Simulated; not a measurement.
Species: Ac XXII. Configuration: [Xe] 4f14 (the NIST ground configuration). All-electron calculation, scalar-relativistic Kohn-Sham, SCAN, spin-polarised, spherical densities, finite nucleus; meta-GGA in the generalised Kohn-Sham scheme; Fermi nuclear charge, rms radius 5.6697 fm. Program: a radial shooting solver on a logarithmic mesh with Libxc functionals.

Unscreened Slater integrals over Kohn-Sham orbitals (eV). They are taken over the spin-up orbitals.

| integral | value |
|---|---|
| F0(5p,5p) | 32.880 |
| F2(5p,5p) | 17.860 |
| F0(5p,5s) | 34.222 |
| G1(5p,5s) | 23.034 |
| F0(5p,4f) | 40.104 |
| F2(5p,4f) | 13.112 |
| G2(5p,4f) | 4.1717 |
| G4(5p,4f) | 3.8419 |
| F0(5p,4d) | 40.084 |
| F2(5p,4d) | 13.258 |
| G1(5p,4d) | 3.7163 |
| G3(5p,4d) | 3.7801 |
| F0(5s,5s) | 35.840 |
| F0(5s,4f) | 42.980 |
| G3(5s,4f) | 5.1307 |
| F0(5s,4d) | 42.957 |
| G2(5s,4d) | 4.9577 |
| F0(4f,4f) | 66.618 |
| F2(4f,4f) | 34.353 |
| F4(4f,4f) | 22.180 |
| F6(4f,4f) | 16.150 |
| F0(4f,4d) | 65.570 |
| F2(4f,4d) | 32.683 |
| F4(4f,4d) | 21.202 |
| G1(4f,4d) | 35.956 |
| G3(4f,4d) | 23.877 |
| G5(4f,4d) | 17.266 |
| F0(4d,4d) | 65.429 |
| F2(4d,4d) | 33.387 |
| F4(4d,4d) | 22.542 |

The run behind this needed 0.23 s of wall time on one thread (processor not recorded).
